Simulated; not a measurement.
Consider the isomerisation: `C[SiH2][AlH][CH2]O` → `CO[CH2][AlH][SiH3]`.

Isolated molecules relaxed with PBE0-D4/def2-TZVP; ΔE leaves out vibrations. CCSD(T)/CBS adds triple-zeta CCSD(T) − MP2 to the extrapolated MP2 energy (def2 sets, frozen cores). DFT in def2-TZVPP. B3LYP here is the variant with VWN-RPA as its local correlation; programs differ in this. Each species was taken in one conformer, which may not be the lowest.

| level | ΔE (eV) |
| --- | --- |
| B2PLYP | 0.79 |
| PBE | 0.76 |
| PBE0 | 0.80 |
| B3LYP | 0.77 |
| SCS-MP2/def2-TZVPP | 0.80 |
| CCSD(T)/def2-TZVPP | 0.78 |
| MP2/CBS(def2) | 0.90 |
| CCSD/CBS(def2) | 0.84 |

Problem. What does CCSD(T)/CBS give? (An estimate is asked.)

Solution. The calculation gave: +0.83 eV. The listed levels differ from it by -0.04, -0.07, -0.03, -0.06, -0.03, -0.05, 0.07, 0.01 eV.

Largest T1 diagnostic among the species: 0.012.

From PBE to PBE0 (25 % exact exchange), in def2-TZVPP and without D4, ΔE moves by +0.04 eV.

CCSD(T)/CBS has its own doubt, a few kJ/mol and more with outer-core shells, so smaller differences from it don't rank the levels.

Wall-clock times of runs on species here (14 atoms): PBE0-D4/def2-TZVPP single point (2 runs), 4.6 to 5.5 s each; PBE0-D4/def2-TZVP relaxation (2 runs), 1.7 to 2.2 min each; CCSD(T)/def2-TZVPP single point (2 runs), 15 to 18 min each. They ran on 4 threads of Arm Neoverse V1 or Arm Neoverse V2. The hosts were shared with other jobs. The program was a development build.
